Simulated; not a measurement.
Input:

Input:
```yaml
crystal:
  periodic: [false, false, false]
  atoms:
    - {symbol: P, position_ang: [-0.09000591, -0.00215091, 0.07867543]}
    - {symbol: H, position_ang: [-0.13338891, 0.02755526, -1.33512432]}
    - {symbol: H, position_ang: [1.30565829, 0.00045897, 0.31042723]}
    - {symbol: H, position_ang: [0.07975178, 1.70229304, -0.04171292]}
    - {symbol: H, position_ang: [0.09806748, -1.69804361, -0.11372140]}
basis:
  gaussian:
    orbitals: def2-TZVPD
hamiltonian:
  xc: {name: PBE-QIDH}
total_charge: -1
magnetization: {spin_polarized: false}
correlation: {electrons: outside_noble_gas}
```

**Question.** Which total energy does the run end on?

**Answer.** -343.45918 Eh (PBE-QIDH/def2-TZVPD). The basis has 79 functions.

Whether it binds its extra electron was not tested at this geometry.
